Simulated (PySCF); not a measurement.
One entry of a table of gas-phase calculations, keyed by method. Lists by class give the value and the number of equivalent atoms.

```json
{
 "name": "ZnCl2(py)2",
 "formula": "C10H10Cl2N2Zn",
 "smiles": "[Cl][Zn]([Cl])(<-[n]1ccccc1)<-[n]1ccccc1",
 "charge": 0,
 "multiplicity": 1,
 "geometry_level": "PBE0-D3(BJ)/def2-SVP",
 "atoms_angstrom": [
  ["Zn", 1.591, 0.013, 1.085],
  ["Cl", 1.01, -0.012, 3.234],
  ["Cl", 3.402, 0.057, -0.211],
  ["N", 0.492, 1.654, 0.366],
  ["C", -0.519, 2.148, 1.086],
  ["C", -1.27, 3.232, 0.644],
  ["C", -0.947, 3.814, -0.58],
  ["C", 0.118, 3.298, -1.316],
  ["C", 0.817, 2.211, -0.803],
  ["H", -0.692, 1.656, 2.049],
  ["H", -2.088, 3.613, 1.257],
  ["H", -1.515, 4.669, -0.954],
  ["H", 0.411, 3.732, -2.273],
  ["H", 1.68, 1.764, -1.31],
  ["N", 0.543, -1.651, 0.342],
  ["C", 0.876, -2.174, -0.841],
  ["C", 0.203, -3.27, -1.37],
  ["C", -0.84, -3.832, -0.637],
  ["C", -1.17, -3.284, 0.602],
  ["C", -0.447, -2.189, 1.06],
  ["H", 1.721, -1.693, -1.345],
  ["H", 0.5, -3.676, -2.338],
  ["H", -1.388, -4.695, -1.024],
  ["H", -1.972, -3.702, 1.213],
  ["H", -0.627, -1.72, 2.034]
 ],
 "electronic_structure_code": "PySCF",
 "results": {
  "PBE0-D3(BJ)/def2-SVP geometry optimisation, gas phase": {
   "rotational_constants_GHz": [0.493, 0.288, 0.277]
  },
  "B3LYP/def2-SVPD ground state and vertical TDDFT (core frozen in the response)": {
   "dipole_D": 9.27,
   "homo_eV": -7.15,
   "lumo_eV": -2.05,
   "S1_eV": 4.45,
   "T1_tda_eV": 4.31,
   "polarisability_au": 177.6,
   "r2_bohr2_about_centre_of_nuclear_charge": 4622.9,
   "singlets_eV_and_f": [
    [4.45, 0.001],
    [4.45, 0.0],
    [4.5, 0.0],
    [4.55, 0.0],
    [4.57, 0.0],
    [4.58, 0.0],
    [4.65, 0.0],
    [4.7, 0.001],
    [4.98, 0.0],
    [5.0, 0.012],
    [5.05, 0.0],
    [5.1, 0.0],
    [5.13, 0.005],
    [5.18, 0.0],
    [5.21, 0.008]
   ],
   "triplets_tda_eV": [4.31, 4.31, 4.33, 4.36]
  },
  "B3LYP/pcSseg-1 (pcSseg-2 on Zn) ground state and GIAO shieldings, non-relativistic": {
   "shift_vs_computed_TMS_C_by_class_ppm": [
    [156.4, 4],
    [145.2, 2],
    [129.9, 4]
   ],
   "shift_vs_computed_TMS_H_by_class_ppm": [
    [9.62, 4],
    [7.72, 2],
    [7.31, 4]
   ]
  }
 }
}
```

The 15 singlets span 4.45 to 5.21 eV, and their oscillator strengths add up to 0.03. In atomic units the dipole is 3.65 e·bohr (1 au = 2.5417 D). The polarisability is 26.32 Å³ as a volume (1 au = 0.148185 Å³), or 1.20 au for each of the 148 electrons.

Wall time of the runs with 25 atoms in the input: B3LYP/pcSseg-1 Zn:pcSseg-2 NMR shielding, 78 s; TDDFT B3LYP/def2-SVPD, 2.6 min; PBE0-D3(BJ)/def2-SVP geometry optimisation, 6.6 min. They ran on 2 threads of Intel Xeon 6975P-C. The times give a sense of scale, and aren't a controlled comparison. The hosts were shared with other jobs.
